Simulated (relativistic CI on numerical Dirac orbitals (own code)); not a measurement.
Calculated at this level of theory: Dirac-Coulomb-Breit CI, orbitals from a KLI potential per configuration, model QED (radiative potential, 1s self-energy scaled to tabulated hydrogen-like ionisation energies up to Z = 110 and extrapolated), unscaled Slater integrals (own radial code, finite nucleus).

CI space (outside the closed core [Kr] 4d10): 4f14.5s2.5p6.5d7, 4f14.5s2.5p6.5d6.5f, 4f14.5s2.5p5.5d8, 4f14.5s2.5p6.5d6.5g, 4f14.5s2.5p6.5d6.6s, 4f14.5s2.5p5.5d7.5f, 4f14.5s.5p6.5d8, 4f14.5s2.5p6.5d5.5f.6s, 4f14.5s2.5p6.5d6.6p, 4f14.5s2.5p5.5d7.5g, 4f14.5s.5p6.5d7.5f, 4f14.5s2.5p6.5d5.6s.6p, 4f14.5s2.5p6.5d6.6d, 4f14.5s2.5p5.5d7.6s, 4f14.5s2.5p6.5d6.7s, 4f13.5s2.5p6.5d8, 4f14.5s2.5p6.5d5.6s2, 4f14.5s2.5p6.5d4.5f.6s2, 4f14.5s2.5p6.5d4.5g.6s2, 4f14.5s2.5p5.5d5.5f.6s2, 4f14.5p6.5d9, 4f14.5p5.5d10, 4f14.5p5.5d9.5f, 4f14.5p6.5d8.6s, 4f14.5p5.5d9.6s, 4f14.5p5.5d8.5f.6s. Double excitations out of closed p, d and f shells are left out; levels of such configurations are missing from the list, as are those of other unlisted configurations, and high levels can miss mixing partners. These lack a partner that the ground configuration has and come out too high: 4f14.5s2.5p5.5d7.5g, 4f13.5s2.5p6.5d8.

At this charge energies of transitions that change n are usually good to better than 1 %, and those within a shell (Δn = 0) to a few per cent. Terms inside the open d or f shell come out 10 to 20 % too wide with unscaled integrals.

Outline of the computed level scheme of Cn XXXVIII. Lowest level of each configuration: 4f14.5s2.5p6.5d7 4F_9/2 at 0.000 eV; 4f14.5s2.5p6.5d6.5f 4G°_9/2 at 203.493 eV; 4f14.5s2.5p5.5d8 4G°_11/2 at 206.016 eV.

Some strong electric-dipole decays among the lowest 45 levels: 4f14.5s2.5p5.5d8 4D°_7/2 → 4f14.5s2.5p6.5d7 4F_9/2 (3.3e+11 s⁻¹); 4f14.5s2.5p6.5d6.5f 2F°_7/2 → 4f14.5s2.5p6.5d7 4F_9/2 (3.8e+10 s⁻¹); 4f14.5s2.5p5.5d8 2D°_5/2 → 4f14.5s2.5p6.5d7 2D_5/2 (3.1e+10 s⁻¹); 4f14.5s2.5p5.5d8 4F°_9/2 → 4f14.5s2.5p6.5d7 4F_9/2 (3.0e+10 s⁻¹); 4f14.5s2.5p6.5d6.5f 4D°_1/2 → 4f14.5s2.5p6.5d7 2P_3/2 (2.8e+10 s⁻¹); 4f14.5s2.5p6.5d6.5f 2D°_3/2 → 4f14.5s2.5p6.5d7 2D_5/2 (2.4e+10 s⁻¹); 4f14.5s2.5p5.5d8 2P°_3/2 → 4f14.5s2.5p6.5d7 2P_3/2 (2.3e+10 s⁻¹); 4f14.5s2.5p5.5d8 2D°_5/2 → 4f14.5s2.5p6.5d7 2P_3/2 (1.2e+10 s⁻¹).

LS names give the leading component of a level, which can be under half, so a name can repeat, a term be missing and a line seem to break the LS rules.

Timing: the run behind this needed 13 s of wall time on one thread of AMD EPYC 7R43 (Zen 3). The host was shared with other jobs.
